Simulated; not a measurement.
Consider the cleavage of the Si–B bond: `CBB(C)[SiH3]` + `[SiH3][NH][AlH][Cl]` → `[SiH3][N]([SiH3])[AlH][Cl]` + `CBBC`.

Calculated with an electronic-structure code (gas phase, PBE0-D4/def2-TZVP geometries, no zero-point term in ΔE). CCSD(T)/CBS is the MP2 limit (def2-TZVPP, def2-QZVPP) plus CCSD(T) − MP2 in def2-TZVPP, frozen cores. DFT in def2-TZVPP. B3LYP here is the variant with VWN-RPA as its local correlation; programs differ in this. Each species was taken in one conformer, which may not be the lowest.

```json
{"level": "PBE-D4", "ΔE (kJ/mol)": "-40.6", "difference from CCSD(T)/CBS": "22.4"}
{"level": "r2SCAN-D4", "ΔE (kJ/mol)": "-52.6", "difference from CCSD(T)/CBS": "10.4"}
{"level": "PBE0-D4", "ΔE (kJ/mol)": "-49.3", "difference from CCSD(T)/CBS": "13.7"}
{"level": "B3LYP-D4", "ΔE (kJ/mol)": "-58.2", "difference from CCSD(T)/CBS": "4.8"}
{"level": "ωB97X-V", "ΔE (kJ/mol)": "-60.7", "difference from CCSD(T)/CBS": "2.3"}
{"level": "ωB97M-V", "ΔE (kJ/mol)": "-63.5", "difference from CCSD(T)/CBS": "-0.5"}
{"level": "B2PLYP", "ΔE (kJ/mol)": "-60.6", "difference from CCSD(T)/CBS": "2.4"}
{"level": "PBE", "ΔE (kJ/mol)": "-37.6", "difference from CCSD(T)/CBS": "25.4"}
{"level": "r2SCAN", "ΔE (kJ/mol)": "-52.1", "difference from CCSD(T)/CBS": "10.9"}
{"level": "PBE0", "ΔE (kJ/mol)": "-46.9", "difference from CCSD(T)/CBS": "16.1"}
{"level": "B3LYP", "ΔE (kJ/mol)": "-53.1", "difference from CCSD(T)/CBS": "9.9"}
{"level": "HF/def2-TZVPP", "ΔE (kJ/mol)": "-76.6", "difference from CCSD(T)/CBS": "-13.6"}
{"level": "MP2/def2-TZVPP", "ΔE (kJ/mol)": "-69.3", "difference from CCSD(T)/CBS": "-6.3"}
{"level": "SCS-MP2/def2-TZVPP", "ΔE (kJ/mol)": "-71.6", "difference from CCSD(T)/CBS": "-8.6"}
{"level": "CCSD/def2-TZVPP", "ΔE (kJ/mol)": "-63.8", "difference from CCSD(T)/CBS": "-0.8"}
{"level": "CCSD(T)/def2-TZVPP", "ΔE (kJ/mol)": "-61.9", "difference from CCSD(T)/CBS": "1.1"}
{"level": "HF/def2-QZVPP", "ΔE (kJ/mol)": "-78.2", "difference from CCSD(T)/CBS": "-15.2"}
{"level": "MP2/def2-QZVPP", "ΔE (kJ/mol)": "-70.5", "difference from CCSD(T)/CBS": "-7.5"}
{"level": "SCS-MP2/def2-QZVPP", "ΔE (kJ/mol)": "-72.5", "difference from CCSD(T)/CBS": "-9.5"}
{"level": "HF/CBS(def2)", "ΔE (kJ/mol)": "-78.4", "difference from CCSD(T)/CBS": "-15.4"}
{"level": "MP2/CBS(def2)", "ΔE (kJ/mol)": "-70.4", "difference from CCSD(T)/CBS": "-7.4"}
{"level": "CCSD/CBS(def2)", "ΔE (kJ/mol)": "-64.9", "difference from CCSD(T)/CBS": "-1.9"}
{"level": "CCSD(T)/CBS", "ΔE (kJ/mol)": "-63.0", "difference from CCSD(T)/CBS": "0"}
```

Largest T1 diagnostic among the species: 0.013.

The D4 term adds −5.0 kJ/mol with B3LYP and −2.4 kJ/mol with PBE0; it sums over pairs of atoms, weighted by their polarisabilities, and B3LYP, whose exchange is more repulsive, gets the larger term. From PBE to PBE0 (25 % exact exchange), in def2-TZVPP and without D4, ΔE moves by −9.3 kJ/mol. In def2-TZVPP, CCSD(T) changes the Hartree–Fock value by +14.7 kJ/mol (the triples alone add +1.9 kJ/mol) and MP2 changes it by +7.3 kJ/mol.

CCSD(T)/CBS has its own doubt, a few kJ/mol and more with outer-core shells, so smaller differences from it don't rank the levels.

Wall times of runs on species here (9 to 15 atoms): PBE-D4/def2-TZVPP single point (4 runs), 3.2 to 9.5 s each on 2 to 4 threads, plus one NVIDIA H100 GPU for one of the runs; r2SCAN-D4/def2-TZVPP single point (4 runs), 5.5 to 9 s each on 2 to 4 threads, plus one NVIDIA H100 GPU for one of the runs; wB97X-V/def2-TZVPP single point (4 runs), 9.5 to 15 s each on 2 to 4 threads, plus one NVIDIA H100 GPU for one of the runs; wB97M-V/def2-TZVPP single point (4 runs), 12 to 21 s each on 2 to 4 threads, plus one NVIDIA H100 GPU for one of the runs; PBE0-D4/def2-TZVP relaxation (4 runs), 30 to 78 s each on 2 to 4 threads, plus one NVIDIA H100 GPU for one of the runs; CCSD(T)/def2-TZVPP single point (4 runs), 13 s to 17 min each on 2 to 4 threads, plus one NVIDIA H100 GPU for one of the runs. They ran on various AMD EPYC and Arm Neoverse processors. The hosts and some GPUs were shared, so the times are rough. The program was a development build.
